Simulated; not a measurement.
Fl, configuration [Rn] 5f14 6d10 7s2 7p2 (a chosen configuration; the ground configuration is not known).

All-electron calculation, scalar-relativistic Kohn-Sham, PBEsol, spin-unpolarised, spherical densities, finite nucleus; Fermi nuclear charge, rms radius 6.1 fm (estimated from 0.836 A^(1/3) + 0.57 fm). Program: a radial shooting solver on a logarithmic mesh with Libxc functionals.

Energy parts (eV):
| part | energy |
|---|---|
| total | -1339342.39 |
| kinetic | 1801398.27 |
| electron-nucleus | -3595377.18 |
| Hartree | 473568.41 |
| exchange-correlation | -18931.88 |

Orbitals (lengths in bohr, moments of r in powers of bohr; <r^-3> diverges for s and p1/2; r(max) is where P^2 peaks):
orbital  occ.  eigenvalue (eV)   <1/r>  <r^-3>    r(max)
1s          2        -201764.7   196.2       -  0.005010
2s          2        -41449.06   46.31       -   0.03308
2p          6        -30728.92   32.16  126700   0.03108
3s          2        -11159.60   16.40       -   0.09618
3p          6        -8307.589   12.60   33610    0.1054
3d         10        -6640.045   11.29    2866   0.08758
4s          2        -3217.465   7.156       -    0.2134
4p          6        -2295.509   5.740    9834    0.2407
4d         10        -1661.808   5.121   793.0    0.2436
4f         14        -1082.322   4.755   186.1    0.2049
5s          2        -850.9094   3.399       -    0.4242
5p          6        -542.3320   2.751    2853    0.4888
5d         10        -309.9014   2.352   204.4    0.5370
6s          2        -162.5375   1.562       -    0.8344
5f         14         -98.4330   1.925   35.86    0.5883
6p          6         -77.5974   1.196   598.0     1.015
6d         10         -17.1929  0.8389   26.24     1.294
7s          2         -15.5299  0.5917       -     1.884
7p          2          -3.2432  0.3516   40.66     2.831

The highest occupied level is 7p at -3.243 eV. The electron density at the nucleus is 4.88e+07 e/bohr^3 (large components only).

Cost: the calculation behind this needed 0.24 s on one thread (processor not recorded).
